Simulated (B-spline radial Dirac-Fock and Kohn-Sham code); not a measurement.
**Sg: non-radiative channels of the 3d3/2 vacancy**

System: atomic seaborgium in the configuration [Rn] 5f14 6d4 7s2 (predicted ground configuration).

The run's input, task.json:

```json
{"items": [{
  "Z": 106,
  "q": 0,
  "cfg": [[1, 0, 2], [2, 0, 2], [2, 1, 6], [3, 0, 2], [3, 1, 6], [3, 2, 10], [4, 0, 2], [4, 1, 6], [4, 2, 10], [4, 3, 14], [5, 0, 2], [5, 1, 6], [5, 2, 10], [5, 3, 14], [6, 0, 2], [6, 1, 6], [6, 2, 4], [7, 0, 2]],
  "A": 269,
  "rrms": 5.9666,
  "do": ["binding", "quiet", "decay"],
  "holes": ["K", "L1", "L2", "L3", "M1", "M2", "M3", "M4", "M5", "N1", "N2", "N3", "N4", "N5", "N6", "N7"]
}]}
```

Run with: `python xray_run.py task.json out`

Level of theory: one-electron (LDA, Dirac) transition rates at Dirac-Fock energies; a radial finite-basis atomic code. Kinetic energies are configuration averages from the vacuum level; the two-hole energies are estimated from single-hole states.

```tsv
transition	kinetic energy (eV)	width (meV)	share (%)
M4-M5O4	94.88	224	4.3
M4-M5O6	286.7	297	5.7
M4-N1N4	1804.2	132	2.5
M4-N2N4	2034.8	118	2.3
M4-N1N6	2352.9	96.7	1.8
M4-N3N4	2562.5	209	4.0
M4-N2N6	2580.0	94.8	1.8
M4-N2N7	2603.3	62.0	1.2
M4-N4N4	2911.2	200	3.8
M4-N4N5	3001.7	381	7.3
M4-N4N6	3465.1	251	4.8
M4-N4N7	3486.4	290	5.5
M4-N5N6	3552.5	312	5.9
M4-N4O3	3905.5	54.4	1.0
M4-N6N6	4012.2	309	5.9
M4-N6N7	4036.2	874	16.6
M4-N4O4	4051.3	74.6	1.4
M4-N4O5	4072.2	84.3	1.6
M4-N5O4	4141.2	55.3	1.1
M4-N4O7	4245.7	42.6	0.8
M4-N6O5	4623.9	64.6	1.2
M4-N6O6	4793.7	77.1	1.5
M4-N6O7	4797.2	119	2.3
M4-N7O6	4818.5	91.8	1.7
```

The listed channels hold 86 % of the non-radiative rate. Summed by principal shells, of 5.26 eV in all: MNN 65.6 %, MNO 20.2 %, MMO 11.1 %, MOO 1.6 %, MNP 0.9 %, MMP 0.4 %.

Values without a named source are computed, but for edge energies of neutral atoms, which are taken from tables.
